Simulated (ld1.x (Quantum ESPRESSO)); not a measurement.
# Logarithmic derivatives: Pd (Z = 46), PAW

```json
{
 "Element": "Pd (Z = 46)",
 "Generator": "ld1.x (Quantum ESPRESSO) 7.5",
 "Type": "PAW",
 "Functional": "LDA (PZ)",
 "Relativity": "scalar-relativistic",
 "Frozen core": "[Kr]",
 "Valence charge": "10",
 "Reference configuration": "4d10 5s0 5p0",
 "Partial waves": "5s (bound, empty): rcut 2.20, rcutus 2.55 bohr; 5s channel at 1.4 Ry: rcut 2.20, rcutus 2.55 bohr; 5p (bound, empty): rcut 3.30, rcutus 4.50 bohr; 5p channel at 0.35 Ry: rcut 3.30, rcutus 4.50 bohr; 4d (bound): rcut 2.05, rcutus 2.30 bohr; 4d channel at 2.45 Ry: rcut 2.05, rcutus 2.30 bohr",
 "Local potential": "all-electron potential smoothed inside 3.00 bohr (lloc = -1)",
 "Core correction": "a·sin(br)/r model core, default radius (core density twice the valence density)",
 "Augmentation charge": "PSQ, radius 1.95 bohr"
}
```

The phase is arctan(r·u′/u) with u = r·R(r), unwrapped; energies in Ry, scanned from -2 to 5 Ry. A pole is an energy at which the radial function vanishes at the test radius. The pseudo phase is shifted by a multiple of π to meet the all-electron one at the reference energy, and phase errors are pseudo minus all-electron; the curves can meet again beyond the range given. Levels narrower than the energy grid can be missing from the lists of poles.

```
channel  radius (bohr)  reference energy (Ry)  poles, all-electron      poles, pseudo  unbroken range about the reference energy with phases within 0.05 rad  phase error 1 Ry above the reference energy (rad)
      s           4.90                  -0.27    -0.12, 1.76, 4.81  -0.12, 1.76, 4.67                                                              below 3.1                                             -0.000
      p           4.90                  -0.03           0.34, 2.32   0.34, 2.07, 4.11                                                              below 1.0                                             -0.020
      d           4.90                  -0.32    -0.30, 1.16, 3.43  -0.30, 1.16, 3.44                                                              below 4.7                                             +0.001
```

Phases in the d channel:

| E (Ry) | all-electron | pseudo |
| --- | --- | --- |
| -2.00 | 1.430 | 1.430 |
| -1.76 | 1.422 | 1.422 |
| -1.52 | 1.411 | 1.411 |
| -1.28 | 1.398 | 1.398 |
| -1.04 | 1.381 | 1.381 |
| -0.80 | 1.356 | 1.356 |
| -0.56 | 1.316 | 1.316 |
| -0.32 | -1.001 | -1.001 |
| -0.08 | -1.909 | -1.909 |
| 0.16 | -2.119 | -2.119 |
| 0.40 | -2.996 | -2.994 |
| 0.64 | -4.286 | -4.285 |
| 0.88 | -4.582 | -4.581 |
| 1.12 | -4.699 | -4.699 |
| 1.36 | -4.779 | -4.778 |
| 1.60 | -4.863 | -4.862 |
| 1.84 | -5.011 | -5.010 |
| 2.08 | -5.597 | -5.596 |
| 2.32 | -7.288 | -7.288 |
| 2.56 | -7.634 | -7.634 |
| 2.80 | -7.741 | -7.741 |
| 3.04 | -7.796 | -7.796 |
| 3.28 | -7.834 | -7.834 |
| 3.52 | -7.865 | -7.864 |
| 3.76 | -7.894 | -7.894 |
| 4.00 | -7.927 | -7.926 |
| 4.24 | -7.971 | -7.968 |
| 4.48 | -8.048 | -8.040 |
| 4.72 | -8.252 | -8.215 |
| 4.96 | -9.537 | -9.207 |

Cost: the run behind this took 2.4 s (wall time) on one thread (processor not recorded).
